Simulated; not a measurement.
Computed with an electronic-structure code on PBE0-D4/def2-TZVP structures; ΔE is electronic, products minus reactants. CCSD(T)/CBS is the MP2 limit (def2-TZVPP, def2-QZVPP) plus CCSD(T) − MP2 in def2-TZVPP, frozen cores. DFT in def2-TZVPP. Elements past krypton have def2 core potentials. For Cd outer-core shells are correlated without core-valence functions, which leaves a few kJ/mol of doubt a bond. Each species was taken in one conformer, which may not be the lowest.

Reaction (substitution at a C–O bond): `CC(C)(C)OC(C)(C)C` + `[CH3][Cd][OH]` → `[CH3][Cd][O]C(C)(C)C` + tert-butanol

| level | ΔE (kcal/mol) |
| --- | --- |
| r2SCANh-D4 | -6.7 |
| PBE0 | -7.8 |
| MP2/def2-QZVPP | -5.0 |
| CCSD/CBS(def2) | -5.8 |

Question: What does CCSD(T)/CBS give? (An estimate is asked.)

Answer: The calculation gave: -5.4 kcal/mol. The listed levels differ from it by -1.3, -2.4, 0.4, -0.4 kcal/mol.

Largest T1 diagnostic among the species: 0.014.

In def2-TZVPP, CCSD(T) changes the Hartree–Fock value by +3.6 kcal/mol (the triples alone add +0.3 kcal/mol) and MP2 changes it by +4.3 kcal/mol. At CCSD(T), def2-SVP lies −4.1 kcal/mol from the extrapolated value and def2-TZVPP −0.6 kcal/mol.

CCSD(T)/CBS has its own doubt, a few kJ/mol and more with outer-core shells, so smaller differences from it don't rank the levels.

Wall times of runs on species here: CCSD(T)/def2-TZVPP single point (4 runs), 35 s to 17 min each. They ran on 2 to 5 threads of various AMD EPYC and Arm Neoverse processors, plus one NVIDIA H100 GPU for 2 of the runs. Shared hosts and GPUs; development build.
